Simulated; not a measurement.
input.yaml

```yaml
crystal:
  periodic: [false, false, false]
  atoms:
    - { symbol: B, position_ang: [-0.388897, -0.909153, -0.346192] }
    - { symbol: H, position_ang: [1.042277, -0.911036, -0.336677] }
    - { symbol: F, position_ang: [-0.597822, -1.63428, -1.476304] }
    - { symbol: F, position_ang: [-0.738015, -1.507985, 0.825919] }
    - { symbol: H, position_ang: [0.357092, 1.12305, 0.34964] }
    - { symbol: "N", position_ang: [-0.835055, 0.544778, -0.389365] }
    - { symbol: H, position_ang: [1.268947, -0.134508, 0.17739] }
    - { symbol: O, position_ang: [1.341265, 1.02594, 0.748879] }
    - { symbol: H, position_ang: [-0.956847, 0.883273, -1.342439] }
    - { symbol: H, position_ang: [-1.727177, 0.650323, 0.092745] }
    - { symbol: H, position_ang: [1.234231, 0.869596, 1.696305] }
basis:
  gaussian: { orbitals: def2-SVP }
hamiltonian:
  xc: pbe0
  dispersion: d4
phonons: {}
```

Command:

```bash
$ dft run input.yaml --threads 2 --pin off --max-ram 3072MiB --backend cpu --events-out ev --progress --plain --runs-dir out
```

Hardware: 2 threads of Intel(R) Xeon(R) Platinum 8488C (Sapphire Rapids) (shared host).

Q: Roughly how long does this run take, and how much memory?

A: 2.1 min, with a peak of 0.22 GiB, for 0 ionic steps.
